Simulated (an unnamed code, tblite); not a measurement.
Forces on the cluster IrC₆⁻ at its r2SCAN-D4/def2-SVPD geometry. Total charge -1; singlet.

In the def2 sets Ir takes a core potential; there is no spin–orbit coupling. The xTB rows come from tblite. The restricted singlet is unstable towards broken spin symmetry in Hartree–Fock (as tested in another run); at PBE-D4/def2-TZVPD this wasn't settled. At PBE-D4/def2-TZVPD the highest occupied level of the charge -1 singlet lies above zero (up to 0.01 eV). The electron is either unbound and held by the finite basis, or the level is raised by self-interaction error. Another isomer (singlet) lies 1.48 eV lower at PBE0-D4/def2-TZVPD; other spin states weren't run for this one.

GFN1-xTB (tblite), largest force 3.88 eV/Å:

```xyz
7
positions Å, forces eV/Å
Ir   -0.635   -0.958   -2.175   -0.923   -1.263   -3.550
C     0.969    1.150   -0.328   -0.584   -0.633   -0.145
C     0.295    0.154   -0.973    0.820    1.221    1.658
C    -0.631   -0.893   -0.293    0.395    0.718    2.552
C     0.607    1.001    0.944    0.282   -0.128    0.330
C    -0.635   -0.664    1.007    0.176   -0.144   -0.391
C     0.030    0.209    1.818   -0.167    0.228   -0.455
```

GFN2-xTB (tblite), largest force 3.89 eV/Å:

```
Ir -1.113 -1.375 -3.469
C -0.168 -0.412 -0.872
C 1.396 1.729 1.326
C 0.108 0.185 2.212
C -0.134 -0.107 0.765
C -0.167 -0.277 -0.175
C 0.078 0.257 0.212
```

PBE-D4/def2-TZVPD (unnamed code), largest force 0.29 eV/Å:

```
Ir -0.051 -0.052 -0.076
C -0.089 -0.097 0.033
C 0.209 0.202 -0.004
C 0.008 0.043 0.243
C 0.002 0.038 -0.030
C -0.120 -0.106 0.014
C 0.042 -0.028 -0.181
```

Wall time with 7 atoms in the input: PBE-D4/def2-TZVPD single point in the unnamed code, 4.2 s on 4 threads, on Arm Neoverse V1. Time covers all that its run computed. The hosts were shared with other jobs. The unnamed code was a development build.
